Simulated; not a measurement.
A nucleus of charge 89.4 with 88 electrons, 88 electrons, occupied as [Rn] 7s2. Method: Dirac Kohn-Sham, LDA (Slater exchange, Perdew-Wang correlation), spin-unpolarised, spherical densities, point nucleus; computed with a radial shooting solver on a logarithmic mesh with Libxc functionals.

Spin-orbit splittings of the eigenvalues, e(l+1/2) - e(l-1/2), with zeta = 2 splitting/(2l+1) and mean radii in bohr:

shell	occ.	splitting (eV)	zeta (eV)	<r> j=l-1/2	<r> j=l+1/2
2p	6	3320	2214	0.04799	0.05786
3p	6	759.0	506.0	0.1446	0.1624
3d	10	156.3	62.52	0.1403	0.1456
4p	6	195.2	130.1	0.3341	0.3703
4d	10	36.14	14.45	0.3685	0.3795
4f	14	9.148	2.614	0.3727	0.3783
5p	6	44.47	29.65	0.7395	0.8199
5d	10	6.468	2.587	0.9321	0.9614
6p	6	7.432	4.955	1.753	1.975

The calculation behind this took 0.18 s on one thread (processor not recorded).
